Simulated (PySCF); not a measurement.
C2H4N, charge +1, singlet, at a GFN2-xTB geometry; CCSD/STO-3G in PySCF.

Starting point, a job that works:

Here is a job for PySCF.
```python
from pyscf import gto, scf, cc

mol = gto.M(
    atom='''
C     0.00334141    0.00125523   -1.23755640
C    -0.00040118   -0.00015071    0.14858327
N    -0.00350170   -0.00131545    1.29692576
H     0.00839961    1.03012222   -1.61351707
H     0.89303023   -0.51610608   -1.61269688
H    -0.88835179   -0.50910325   -1.61749951
H    -0.00620750   -0.00233191    2.29907192
''',
    basis='sto-3g',
    charge=1,
    verbose=4,
)

mf = scf.RHF(mol)
mf.kernel()

mycc = cc.CCSD(mf)
mycc.kernel()
print('E(CCSD) = %.10f' % mycc.e_tot)
```

It converges to -130.83577 Eh.

Edit:
```diff
 mf = scf.RHF(mol)
+mf.max_cycles = 200
+mf.conv_tol = 1e-2
 mf.kernel()
```

Question: Predict the outcome of the edited job.

Answer: mf.max_cycles is no attribute (max_cycle is), and conv_tol is loose. The run ends without an error and gives nearly the same energy, -12.1 µEh from the correct input's -130.83577 Eh.

Edit:
```diff
     charge=1,
+    max_memory=4,
 )
```

Question: What does the program do after this edit?

Answer: max_memory was typed in GB, but PySCF reads MB. The program accepts it and gives the same energy as the correct input, -130.83577 Eh, so here the slip does no harm.

Edit:
```diff
     charge=1,
+    spin=2,
 )
-mf = scf.RHF(mol)
+mf = scf.UHF(mol)
 mf.kernel()
```

Question: What happens when this is run?

Answer: The spin was typed as 2, another state of the same parity. The run ends without an error, but with the wrong result: -130.55113 Eh against -130.83577 Eh for the correct input (178.6 kcal/mol). Signs: electrons (alpha, beta) 12, 10 in place of 11, 11; <S^2> 2.02 in place of 0.00.

Edit:
```diff
     basis='sto-3g',
-    charge=1,
 )
```

Question: What happens when this is run?

Answer: The charge was left out. The program stops before any SCF cycle: `RuntimeError: Electron number 23 and spin 0 are not consistent`.
